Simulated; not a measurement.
All-electron atom: No V in [Rn] 5f12 (the NIST ground configuration).

Method: Dirac Kohn-Sham, BLYP, spin-unpolarised, spherical densities, finite nucleus; open shells fill j = l - 1/2 first; Fermi nuclear charge, rms radius 5.9 fm (estimated from 0.836 A^(1/3) + 0.57 fm); computed with a radial shooting solver on a logarithmic mesh with Libxc functionals.

Energy parts (hartree):
total: -36757.8788
kinetic: 48012.0011
electron-nucleus: -97520.9031
Hartree: 13334.0384
exchange-correlation: -583.0152

Orbitals (lengths in bohr, moments of r in powers of bohr; r(max) is where P^2 peaks):
| orbital | occ. | eigenvalue (hartree) | <r> | r(max) | <r^2> | <r^4> |
|---|---|---|---|---|---|---|
| 1s1/2 | 2 | -5495.060 | 0.01162 | 0.006636 | 0.0001930 | 1.108e-07 |
| 2s1/2 | 2 | -1070.429 | 0.04784 | 0.04114 | 0.002789 | 0.00001418 |
| 2p1/2 | 2 | -1037.910 | 0.03804 | 0.02830 | 0.001866 | 7.779e-06 |
| 2p3/2 | 4 | -799.5042 | 0.04974 | 0.03864 | 0.003019 | 0.00001798 |
| 3s1/2 | 2 | -279.9990 | 0.1253 | 0.1170 | 0.01816 | 0.0005041 |
| 3p1/2 | 2 | -264.6685 | 0.1168 | 0.1074 | 0.01609 | 0.0004170 |
| 3p3/2 | 4 | -208.2769 | 0.1377 | 0.1276 | 0.02209 | 0.0007647 |
| 3d3/2 | 4 | -184.1663 | 0.1180 | 0.09729 | 0.01635 | 0.0004707 |
| 3d5/2 | 6 | -173.5058 | 0.1240 | 0.1025 | 0.01792 | 0.0005550 |
| 4s1/2 | 2 | -76.63523 | 0.2700 | 0.2591 | 0.08252 | 0.009742 |
| 4p1/2 | 2 | -69.41658 | 0.2665 | 0.2540 | 0.08108 | 0.009625 |
| 4p3/2 | 4 | -53.97128 | 0.3060 | 0.2920 | 0.1064 | 0.01641 |
| 4d3/2 | 4 | -42.59790 | 0.2991 | 0.2784 | 0.1031 | 0.01623 |
| 4d5/2 | 6 | -39.88909 | 0.3103 | 0.2888 | 0.1107 | 0.01863 |
| 4f5/2 | 6 | -24.90101 | 0.2921 | 0.2400 | 0.09899 | 0.01689 |
| 4f7/2 | 8 | -24.13952 | 0.2974 | 0.2444 | 0.1025 | 0.01802 |
| 5s1/2 | 2 | -19.09135 | 0.5459 | 0.5248 | 0.3335 | 0.1552 |
| 5p1/2 | 2 | -16.05961 | 0.5606 | 0.5341 | 0.3533 | 0.1770 |
| 5p3/2 | 4 | -11.97877 | 0.6427 | 0.6090 | 0.4639 | 0.3057 |
| 5d3/2 | 4 | -7.54012 | 0.6980 | 0.6414 | 0.5533 | 0.4571 |
| 5d5/2 | 6 | -6.93812 | 0.7255 | 0.6645 | 0.5976 | 0.5347 |
| 5f5/2 | 6 | -2.00719 | 0.9648 | 0.7693 | 1.111 | 2.342 |
| 5f7/2 | 6 | -1.91213 | 0.9916 | 0.7851 | 1.176 | 2.648 |
| 6s1/2 | 2 | -4.02520 | 1.182 | 1.089 | 1.559 | 3.461 |
| 6p1/2 | 2 | -3.08037 | 1.296 | 1.169 | 1.882 | 5.173 |
| 6p3/2 | 4 | -2.38901 | 1.533 | 1.372 | 2.631 | 10.12 |

The highest occupied level is 5f7/2 at -52.032 eV. Summed over all electrons, <r^2> = 43.75 bohr^2, which gives a Langevin (diamagnetic) susceptibility term of -34.7 x 10^-6 cm^3/mol.

The calculation behind this took 0.21 s on one thread (processor not recorded).
